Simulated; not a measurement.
Q: The mean radii <r> (bohr) of the occupied orbitals of an atom or ion are listed with their occupations. Calculated with a radial shooting solver on a logarithmic mesh with Libxc functionals: scalar-relativistic Kohn-Sham, exchange-only LDA, spin-polarised, spherical densities, point nucleus.

orbital  occ.      <r>
1s up       1  0.01253
1s down     1  0.01252
2s up       1  0.05090

Name the element and its charge. Open shells, if any, are filled with parallel spins first.

A: Z = 97, berkelium, charge +94: Bk94+ in [He] 2s1. The 1s radius gives Z: for a bare nucleus <r> = (2 gamma + 1)/(2Z) with gamma = sqrt(1 - (Z/c)^2), 0.01244 bohr for Z = 97, and screening makes it slightly larger (0.01253 here). The occupations add up to 3, and the charge is Z minus that.

Time and hardware: the calculation behind this needed 0.05 s on one thread (processor not recorded).
